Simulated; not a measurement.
A set of 12 reactions (group exchange), with CCSD(T)/CBS values in kJ/mol:

| reaction | ΔE |
| --- | --- |
| `CBOCO` + `[SiH3]Cl` → `CB[SiH2]Cl` + `OCO` | 161.5 |
| `C[S][AlH][O][InH2]` + `C1=NC1` → `[InH2][C]1=NC1` + `C[S][AlH][OH]` | 46.0 |
| `[GeH3][S][GeH3]` + `CO[SiH3]` → `CO[SiH2][GeH3]` + `[SH][GeH3]` | 39.0 |
| `BO[SiH](C)Br` + `OC(O)Cl` → `C[SiH](Cl)Br` + `BOC(O)O` | -18.4 |
| `[OH][GaH][F]` + `C=NCS` → `[F][GaH][CH2]S` + `C=NO` | 184.4 |
| `C=C[SiH2]BN` + `CC(C)N` → `CC(C)BN` + `C=C[SiH2]N` | -121.0 |
| `COC[SeH]` + `C1=NCO1` → `[SeH]C1=NCO1` + `COC` | -0.8 |
| `O[SiH2][O][AlH2]` + `NC(O)(F)C=S` → `NC(O)(F)[SiH2]O` + `[AlH2][O]C=S` | 165.8 |
| `[OH][GeH2][CH2][SiH3]` + `C[SiH2]O` → `C[SiH](O)[GeH2][OH]` + `C[SiH3]` | -4.7 |
| `N=CB(F)S` + `C=COC(C)C` → `CC(C)OB(F)S` + `C=CC=N` | -164.8 |
| `[CH3][Ge]([F])([F])[AlH2]` + `N#CCF` → `[CH3][Ge]([F])([F])[C]#N` + `F[CH2][AlH2]` | 6.8 |
| `CCCC(=O)O` + `C=CCCCCC` → `C=CCCCCCCCC` + `O=CO` | 42.0 |

Isolated molecules relaxed with PBE0-D4/def2-TZVP; ΔE leaves out vibrations. CCSD(T)/CBS is the MP2 limit (def2-TZVPP, def2-QZVPP) plus CCSD(T) − MP2 in def2-TZVPP, frozen cores. This one scheme is used for every species. DFT in def2-TZVPP. B3LYP here is the variant with VWN-RPA as its local correlation; programs differ in this. Elements past krypton have def2 core potentials. For Br, Ga, Ge, In, Se outer-core shells are correlated without core-valence functions, which leaves a few kJ/mol of doubt a bond. Scalar relativity is left out up to krypton. One conformer a species, not always the lowest. Close contacts that the SMILES don't draw, and that count in the energies: S···Ga 2.77 Å in `[F][GaH][CH2]S`.

(1) Give the mean, mean absolute and largest difference (level minus CCSD(T)/CBS, kJ/mol) for: PBE-D4, r2SCAN-D4, B3LYP-D4, B2PLYP, PBE, PBE0, MP2/def2-TZVPP, SCS-MP2/def2-TZVPP, CCSD(T)/def2-TZVPP, HF/def2-QZVPP, MP2/def2-QZVPP, SCS-MP2/def2-QZVPP, HF/CBS(def2), MP2/CBS(def2). (An estimate is asked.)

The largest T1 diagnostic in the set is 0.018, for `[AlH2][O]C=S` (customary mark 0.02).

CCSD(T)/CBS is a level of theory with its own doubt, and the functionals carry their triple-zeta basis error, so these figures describe this set and don't rank the functionals.

## Answers

(1) The calculation gave: 
| level | mean | mean absolute | largest |
| --- | --- | --- | --- |
| PBE-D4 | -5.9 | 14.0 | -36.7 |
| r2SCAN-D4 | -3.0 | 6.3 | -17.7 |
| B3LYP-D4 | -2.1 | 5.4 | -18.1 |
| B2PLYP | 0.0 | 3.3 | -8.2 |
| PBE | -5.4 | 14.5 | -36.4 |
| PBE0 | -3.8 | 10.2 | -21.6 |
| MP2/def2-TZVPP | 0.7 | 6.4 | 14.9 |
| SCS-MP2/def2-TZVPP | 1.8 | 5.6 | 14.0 |
| CCSD(T)/def2-TZVPP | -0.3 | 2.0 | -5.0 |
| HF/def2-QZVPP | 5.0 | 10.1 | 30.8 |
| MP2/def2-QZVPP | 1.1 | 5.8 | 14.6 |
| SCS-MP2/def2-QZVPP | 2.1 | 5.6 | 14.5 |
| HF/CBS(def2) | 5.0 | 10.2 | 31.2 |
| MP2/CBS(def2) | 1.1 | 5.1 | 12.8 |

Wall times of runs on species here (5 to 30 atoms): PBE-D4/def2-TZVPP single point (48 runs), 0.65 to 11 s each on 2 to 4 threads, plus one NVIDIA H100 GPU for 6 of the runs; r2SCAN-D4/def2-TZVPP single point (48 runs), 1.3 to 14 s each on 2 to 4 threads, plus one NVIDIA H100 GPU for 6 of the runs; PBE0-D4/def2-TZVP relaxation (48 runs), 2.9 s to 3.1 min each on 2 to 4 threads, plus one NVIDIA H100 GPU for 6 of the runs; PBE0-D4/def2-TZVP vibrational analysis (34 runs), 13 s to 5.3 min each on 2 to 4 threads, plus one NVIDIA H100 GPU for one of the runs. They ran on various AMD EPYC, Arm Neoverse and Intel Xeon processors (where recorded). Some hosts and some GPUs were shared with other jobs. The program was a development build.
